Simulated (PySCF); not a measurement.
Astatine: a sound run and one with changed settings

Sound run: At [Xe] 4f14 5d10 6s2 6p5, At+ [Xe] 4f14 5d10 6s2 6p4. All numbers are calculated (PySCF 2.14, scalar relativity through the core potential, in cc-pVTZ-PP with ECP60MDF (5s4p3d1f, 39 functions)). The sound run starts from symmetry-adapted Hartree-Fock orbitals and uses a fine grid where one is needed.

A second run was set up differently.

```tsv
species	method	sound run (hartree)	changed run (hartree)	converged
At	UHF	-261.36006	-261.36006	yes
At	PBE0	-262.47833	-258.75896	yes
At	LDA	-262.15302	-258.02526	yes
At+	UHF	-261.02801	-261.02801	yes
At+	PBE0	-262.11046	-258.21437	yes
At+	LDA	-261.77448	-257.30998	yes
```

Ionisation energy of At:

```csv
method,sound run (eV),changed run (eV)
UHF,9.036,9.036
PBE0,10.010,14.819
LDA,10.301,19.464
```

Problem. What was changed?
A. level shift left on
B. too few SCF iterations
C. radial grid too coarse
D. a valence shell is frozen

Solution. C. It used radial step 1.2 in ln r (0.13 in the sound run). A coarse radial grid mis-integrates the density and the exchange-correlation energy, with errors of either sign; Hartree-Fock needs no grid.

Run times: 16 of the runs behind this (PySCF) needed 0.01 to 0.77 s of wall time each (median 0.15 s), on one thread of Arm Neoverse V1. The hosts were shared with other jobs. Work shared with other runs, such as the integrals, isn't counted.
